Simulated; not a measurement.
The numbers below are computed, except where a source is named.
Species: Fm XIX. Configuration: [Hg] 5f2.

Code: a radial shooting solver on a logarithmic mesh with Libxc functionals. Model: Dirac Kohn-Sham, exchange-only PBE, spin-unpolarised, spherical densities, finite nucleus; open shells fill j = l - 1/2 first; Fermi nuclear charge, rms radius 5.89 fm (estimated from 0.836 A^(1/3) + 0.57 fm).

Energy parts (Ry):
total: -69550.4733
kinetic: 89587.2393
electron-nucleus: -181294.2175
Hartree: 23235.9118
exchange: -1079.4069

Orbitals (lengths in bohr, moments of r in powers of bohr):
orbital,occ.,eigenvalue (Ry),<r>
1s1/2,2,-10475.39,0.01201
2s1/2,2,-2044.254,0.04948
2p1/2,2,-1981.038,0.03950
2p3/2,4,-1551.369,0.05089
3s1/2,2,-550.4860,0.1294
3p1/2,2,-520.8723,0.1208
3p3/2,4,-419.7023,0.1412
3d3/2,4,-373.0139,0.1211
3d5/2,6,-353.5759,0.1269
4s1/2,2,-167.2239,0.2788
4p1/2,2,-153.3931,0.2756
4p3/2,4,-125.8265,0.3142
4d3/2,4,-103.9664,0.3076
4d5/2,6,-99.06117,0.3186
4f5/2,6,-70.30994,0.3006
4f7/2,8,-68.94022,0.3058
5s1/2,2,-59.14185,0.5598
5p1/2,2,-53.33270,0.5739
5p3/2,4,-45.82740,0.6460
5d3/2,4,-37.10320,0.6881
5d5/2,6,-35.89970,0.7090
5f5/2,2,-25.59504,0.8051
5f7/2,0,-25.33246,0.8151
6s1/2,2,-27.56628,1.048

The highest occupied level is 5f5/2 at -348.24 eV. For comparison, the ionisation energy in NIST's Atomic Spectra Database is 377 eV (theoretical). In exact Kohn-Sham theory the highest level is minus the ionisation energy, but local and semilocal functionals leave it too shallow, through self-interaction and a potential that decays too fast; potentials with the right tail come closer. Summed over all electrons, <r^2> = 16.55 bohr^2, which gives a Langevin (diamagnetic) susceptibility term of -13.1 x 10^-6 cm^3/mol.

Beside tabulated values, note that spin-unpolarised runs miss the spin-polarisation part of the exchange energy of open shells.

Time and hardware: the run behind this needed 0.19 s on one thread (processor not recorded).
